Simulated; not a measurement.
Harmonic frequencies (cm⁻¹) at PBE0-D4/def2-TZVP from the program: 76, 76, 111, 111, 127, 255, 256, 376, 399, 399, 481, 744, 744, 2162, 3460.

Problem. Which molecule is it?
A. `O=C=[N][SnH3]`
B. `[OH][SnH]([F])[F]`
C. `[Cl][SnH2][GeH3]`
D. `C#[C][Sn]([Cl])([Cl])[Cl]`

Solution. D.

Wall-clock times of runs on species here: PBE0-D4/def2-TZVP vibrational analysis (4 runs), 49 s to 3.1 min each. They ran on 2 to 4 threads of Arm Neoverse V1 or Arm Neoverse V2 (where recorded). Some shared hosts; development build.
